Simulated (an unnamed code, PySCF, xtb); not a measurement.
Gas-phase reaction 4 R1 + R2 → 2 P1 + 2 P2 + P3, each structure at its B3LYP-D3(BJ)/def2-TZVP stationary point, reached from a drawn start (curvature not checked).
P1: CH4 (SMILES C), charge 0, multiplicity 1.
R1: H2 (SMILES [H][H]), charge 0, multiplicity 1.
P2: HCl (SMILES Cl), charge 0, multiplicity 1.
P3, SiH4 (SMILES [SiH4]) (charge 0, multiplicity 1):
```tsv
atom	x (Å)	y (Å)	z (Å)
Si	0.0000	0.0000	0.0000
H	0.8547	0.8547	0.8547
H	-0.8547	-0.8547	0.8547
H	-0.8547	0.8547	-0.8547
H	0.8547	-0.8547	-0.8547
```
R2: C2H6Cl2Si (SMILES C[Si](C)(Cl)Cl), charge 0, multiplicity 1.

| level | reaction energy (eV) | minus MP2/CBS(cc-pV(T+d)Z, cc-pV(Q+d)Z) + ΔCCSD(T)/cc-pV(T+d)Z |
|---|---|---|
| GFN1-xTB | -0.620 | -1.933 |
| GFN2-xTB | -1.199 | -2.512 |
| SVWN5/def2-TZVPP | 1.280 | -0.033 |
| BLYP/def2-TZVPP | 0.877 | -0.436 |
| BLYP-D3(BJ)/def2-TZVPP | 1.296 | -0.018 |
| BLYP-D4/def2-TZVPP | 1.315 | 0.001 |
| B97M-V/def2-TZVPP | 1.217 | -0.096 |
| B3LYP-D3(BJ)/def2-TZVPP | 1.233 | -0.080 |
| B3LYP-D4/def2-TZVPP | 1.227 | -0.086 |
| BHLYP/def2-TZVPP | 0.837 | -0.476 |
| BHLYP-D4/def2-TZVPP | 1.136 | -0.177 |
| M06-2X/def2-TZVPP | 1.489 | 0.176 |
| B2PLYP-D4/def2-TZVPP | 1.241 | -0.072 |
| MP2/cc-pV(T+d)Z | 1.462 | 0.149 |
| MP2/CBS(cc-pV(T+d)Z, cc-pV(Q+d)Z) | 1.644 | 0.331 |
| SCS-MP2/cc-pV(D+d)Z | 0.706 | -0.607 |
| SCS-MP2/cc-pV(T+d)Z | 1.200 | -0.113 |
| CCSD/cc-pV(D+d)Z | 0.491 | -0.822 |
| CCSD(T)/cc-pV(T+d)Z | 1.132 | -0.181 |
| MP2/CBS(cc-pV(T+d)Z, cc-pV(Q+d)Z) + ΔCCSD(T)/cc-pV(T+d)Z | 1.313 | 0.000 |

 The comparison column counts from a level with limits of its own.

P less R. No zero-point or thermal terms.

Correlated levels freeze the cores. CBS(a, b) extrapolates the correlation energy as X⁻³ and adds the Hartree–Fock energy of set b.

Programs: unnamed code (Gaussian orbitals); PySCF for M06-2X and the D3/D4 terms; xtb for the GFN methods. Each number belongs to the level named beside it.

The unnamed code is an electronic-structure program.
